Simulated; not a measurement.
An input meant for the cluster LiCoO2 (charge 0, singlet).

```yaml
crystal:
  periodic: [false, false, false]
  atoms:
    - {symbol: Li, position_ang: [-0.425240, -1.138120, 0.219718]}
    - {symbol: Co, position_ang: [0.339483, 0.908580, -0.175369]}
    - {symbol: O, position_ang: [1.260607, -0.397654, -0.319713]}
    - {symbol: O, position_ang: [-1.174850, 0.627194, 0.275364]}
basis:
  gaussian: {orbitals: "6-31G*", nuclear_model: gaussian}
total_charge: 3
magnetization: {spin_polarized: true, initial_magnetization: 1}
hamiltonian: {xc: {name: HF}}
scf: {lower_state_search: light}
output: {forces: true}
```

```sh
$ dft run in.yaml --threads 4 --pin off --events-out ev --progress --plain --max-ram 3916MiB
```

Shortened log:

```
Functional definition: HF
721 factors; integrals over basis functions are off by at most 6.4e-4 eV
mean field evaluation 1: about -41741.4401 eV, gradient 1.5e2 eV
mean field evaluation 2: about -41741.5000 eV, gradient 1.5e2 eV
mean field evaluation 4: about -41751.3154 eV, gradient 1.3e2 eV
mean field evaluation 8: about -41808.3672 eV, gradient 1.1e1 eV
mean field evaluation 16: about -41812.5538 eV, gradient 6.3e-1 eV
mean field evaluation 32: about -41814.0711 eV, gradient 1.3e0 eV
mean field evaluation 64: about -41652.3645 eV, gradient 6.6e1 eV
mean field evaluation 96: about -41787.1080 eV, gradient 4.3e1 eV
mean field evaluation 128: about -41808.1684 eV, gradient 2.4e0 eV
mean field evaluation 160: about -41813.3157 eV, gradient 1.7e-1 eV
mean field evaluation 192: about -41806.9813 eV, gradient 2.5e0 eV
mean field evaluation 224: about -41806.9441 eV, gradient 2.6e0 eV
mean field evaluation 256: about -41813.9013 eV, gradient 1.1e-1 eV
mean field evaluation 288: about -41814.1138 eV, gradient 1.1e-3 eV
mean field evaluation 320: about -41813.9953 eV, gradient 6.0e-1 eV
mean field evaluation 352: about -41813.8554 eV, gradient 1.3e0 eV
mean field evaluation 384: about -41814.0057 eV, gradient 4.0e-1 eV
mean field evaluation 416: about -41814.0863 eV, gradient 6.2e-1 eV
mean field evaluation 448: about -41813.1248 eV, gradient 2.9e-1 eV
mean field evaluation 480: about -41803.8559 eV, gradient 1.9e1 eV
mean field evaluation 512: about -41807.7983 eV, gradient 3.5e0 eV
mean field evaluation 544: about -41805.3605 eV, gradient 5.6e0 eV
mean field evaluation 576: about -41812.6615 eV, gradient 6.1e-1 eV
mean field evaluation 608: about -41813.9031 eV, gradient 1.0e-1 eV
mean field evaluation 640: about -41793.0945 eV, gradient 5.3e1 eV
mean field evaluation 672: about -41796.8576 eV, gradient 4.8e1 eV
mean field evaluation 704: about -41806.4006 eV, gradient 7.5e0 eV
mean field evaluation 736: about -41788.9229 eV, gradient 7.4e1 eV
mean field -41814.29527829 eV, -1536.6470087299 hartree, gradient 4.0e-6 eV, S^2 3.592058; 9 other end points of the search recorded, 0 dependent functions left out
reference -41814.29527829 eV, -1536.6470087299 hartree; 22, 21 occupied and 59, 60 virtual orbitals, 721 factors
Total energy: -41814.29527829 eV, -1536.6470087299 hartree
Atom 0 at    -0.425240    -1.138120     0.219718 Å, force    -2.123463    -5.683239     1.097094 eV/Å
Atom 1 at     0.339483     0.908580    -0.175369 Å, force     6.100905    16.328058    -3.151343 eV/Å
Atom 2 at     1.260607    -0.397654    -0.319713 Å, force     7.785299    -9.435349    -1.361049 eV/Å
Atom 3 at    -1.174850     0.627194     0.275364 Å, force   -11.762741    -1.209469     3.415298 eV/Å
Dipole moment:    -0.301761    -0.807648     0.155931 e Å
```

Problem. Something in this input is off. What?

Solution. The charge is far from what the species holds (3 typed, 0 meant). The run converged. The result belongs to that input, not to the species as meant. The charge 3 doublet is spin-contaminated (final ⟨S²⟩ up to 3.59, 0.75 for a pure state).

Cost: the calculation behind this (4 atoms in its input) needed 10 s of wall time on 4 threads of Arm Neoverse V2. The host was shared, so the time is rough. The program was a development build.
